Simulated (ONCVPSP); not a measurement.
## aluminium (Al): excitation energies, all-electron against ONCV

```json
{
  "Element": "Al",
  "Generator": "ONCVPSP 4.0.1",
  "Type": "optimised norm-conserving Vanderbilt (ONCV)",
  "Functional": "PBE",
  "Relativity": "scalar-relativistic",
  "Frozen core": "[Ne]",
  "Valence charge": "3",
  "Reference configuration": "3s2 3p1",
  "Partial waves": "3s: rc 2.25 bohr, ncon 4, nbas 8, qcut 2.5 1/bohr, local; 3p: rc 2.25 bohr, ncon 4, nbas 9, qcut 2.9 1/bohr, 3 projectors, debl 3.8 Ha; d scattering state at 0.21 Ha: rc 2.45 bohr, ncon 4, nbas 7, qcut 6.7 1/bohr, 2 projectors, debl 3.8 Ha",
  "Local potential": "the s channel",
  "Core correction": "polynomial model core, fcfact 0.65"
}
```

Energies are relative to the spin-unpolarised reference configuration 3s2 3p1; without spin polarisation the order of configurations can differ from experiment.

```json
{"valence configuration": "3s2 3p0", "charge": "+1", "ΔE all-electron (eV)": "5.761", "error AE − PS (meV)": "+2.7"}
{"valence configuration": "3s1 3p0", "charge": "+2", "ΔE all-electron (eV)": "24.987", "error AE − PS (meV)": "+14"}
{"valence configuration": "3s2 3p0.5", "charge": "+0.5", "ΔE all-electron (eV)": "2.086", "error AE − PS (meV)": "+0.3"}
{"valence configuration": "3s0 3p3", "charge": "0", "ΔE all-electron (eV)": "10.451", "error AE − PS (meV)": "-46"}
```

Levels in the configuration 3s0 3p3:

| level | all-electron (eV) | pseudo (eV) |
| --- | --- | --- |
| 3p | -3.892 | -3.892 |

Time and hardware: the ONCVPSP run behind this needed 2.5 s on one thread (processor not recorded).
